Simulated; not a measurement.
All-electron atom: Nd V in [Xe] 4f1 6s1 (not the ground configuration). All-electron calculation, Dirac Kohn-Sham, BLYP, spin-unpolarised, spherical densities, finite nucleus; open shells fill j = l - 1/2 first; Fermi nuclear charge, rms radius 4.9123 fm. Program: a radial shooting solver on a logarithmic mesh with Libxc functionals.

Radial electron density D(r) = 4 pi r^2 rho(r):

```
   r/bohr * D(r) (the largest magnitude, 104, reaches the edge; | marks zero)
 0.001749 |   *
  0.00202 |    *
 0.002352 |      *
 0.002716 |       *
 0.003162 |         *
 0.003651 |            *
 0.004251 |               *
 0.004909 |                  *
  0.00567 |                     *
   0.0066 |                         *
 0.007623 |                             *
 0.008874 |                                 *
  0.01025 |                                    *
  0.01184 |                                       *
  0.01378 |                                         *
  0.01591 |                                          *
  0.01853 |                                         *
  0.02139 |                                        *
  0.02471 |                                       *
  0.02876 |                                     *
  0.03322 |                                     *
  0.03867 |                                      *
  0.04466 |                                          *
  0.05199 |                                               *
  0.06005 |                                                   *
  0.06935 |                                                      *
  0.08073 |                                                     *
  0.09324 |                                                 *
   0.1085 |                                            *
   0.1254 |                                        *
   0.1448 |                                        *
   0.1685 |                                            *
   0.1946 |                                               *
   0.2266 |                                              *
   0.2617 |                                       *
   0.3046 |                            *
   0.3518 |                    *
   0.4063 |                 *
    0.473 |                  *
   0.5463 |                    *
    0.636 |                   *
   0.7345 |              *
   0.8482 |          *
   0.9875 |      *
     1.14 |     *
    1.328 |    *
    1.533 |   *
    1.771 |  *
    2.061 | *
    2.381 |*
    2.771 *
    3.201 *
    3.726 *
    4.303 *
     4.97 *
    5.786 *
    6.682 *
```

D(r) has 4 maxima, at r = 0.0166, 0.0728, 0.204, 0.560 bohr, and minima at 0.0319, 0.135, 0.410 bohr, inside which lie 2.02, 11.20, 29.00 electrons.

The run behind this took 0.19 s on one thread (processor not recorded).
